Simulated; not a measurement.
CH3BFGa. Charge 0, multiplicity 1. The bonds changed during the relaxation, so this is another structure than the one it started from.

Z-matrix (Å, degrees):
```
C
B 1 1.448
Ga 1 2.379 2 73.0
F 1 1.405 2 120.7 3 -58.1
H 1 1.084 2 130.8 3 117.9
H 2 1.195 1 120.9 3 -117.3
H 2 1.219 1 118.9 3 57.7
```

(1) What are the harmonic wavenumbers in cm⁻¹ at PBE0-D4/def2-TZVP (finite differences of forces, unscaled)? (Estimate.)

(2) Is this a minimum?

(3) Give the ideal-gas thermochemistry at 298.15 K and 1 bar (rigid rotor, harmonic oscillator; point group C1, symmetry number 1).

(4) And at 400, 500, 600, 800 and 1000 K?

## Answers

(1) Computed: 104, 219, 270, 383, 594, 779, 829, 888, 967, 1105, 1258, 1418, 2446, 2640, 3204.

(2) Yes, all 15 modes are real.

(3) Zero-point energy 102.3 kJ/mol; H(298) − E = 118.8 kJ/mol; entropy 313.8 J/(mol·K), of which translation 168.0, rotation 107.3, vibration 38.5; G(298) − E = 25.2 kJ/mol.

(4) 
| T (K) | H − E (kJ/mol) | S (J/mol/K) | G − E (kJ/mol) |
| --- | --- | --- | --- |
| 400 | 127.5 | 338.8 | -8.0 |
| 500 | 137.2 | 360.4 | -43.0 |
| 600 | 147.8 | 379.7 | -80.0 |
| 800 | 171.0 | 413.1 | -159.4 |
| 1000 | 196.3 | 441.2 | -244.9 |

Wall-clock times of runs on this molecule (7 atoms): PBE0-D4/def2-TZVP relaxation, 39 s; PBE0-D4/def2-TZVP vibrational analysis, 1.9 min. They ran on 2 threads of Arm Neoverse V1. The hosts were shared, and the program was a development build.
